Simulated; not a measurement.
Excited configurations of Rf I: one electron is placed in a higher orbital outside [Rn] 5f14 6d1 7s2. The ground configuration is [Rn] 5f14 6d2 7s2. Method: scalar-relativistic Kohn-Sham, PBE, spin-unpolarised, spherical densities, point nucleus; computed with a radial shooting solver on a logarithmic mesh with Libxc functionals. Excitation = E - E(ground); binding = E(ion) - E, where the ion is the core of charge +1; n* = 1/sqrt(2 binding) in atomic units, and the quantum defect is n - n*.

outer orbital  excitation (eV)  binding (eV)  eigenvalue (eV)  <r> (bohr)
6f                       4.656         0.923           -0.429       16.94
7p                       1.460         4.119           -2.031       4.941
7d                       4.055         1.524           -0.722       11.10
7f                       4.933         0.645           -0.367       28.49

The Delta-SCF ionisation energy is 5.579 eV (NIST Atomic Spectra Database: 6.02 eV, theoretical). Self-interaction in the functional shifts the binding energies and quantum defects, so they are the method's values and not measured ones. Spin polarisation and multiplet splitting are left out, so open shells lie too high by an amount that depends on their filling. Spin-orbit splitting is averaged out at the scalar-relativistic level.

Beside tabulated values, note that spin-unpolarised runs miss the spin-polarisation part of the exchange energy of open shells, and scalar-relativistic runs lack spin-orbit coupling.

Timing: 6 timed runs behind this took 0.24 to 0.32 s of wall time each (median 0.26 s), on one thread (processor not recorded).
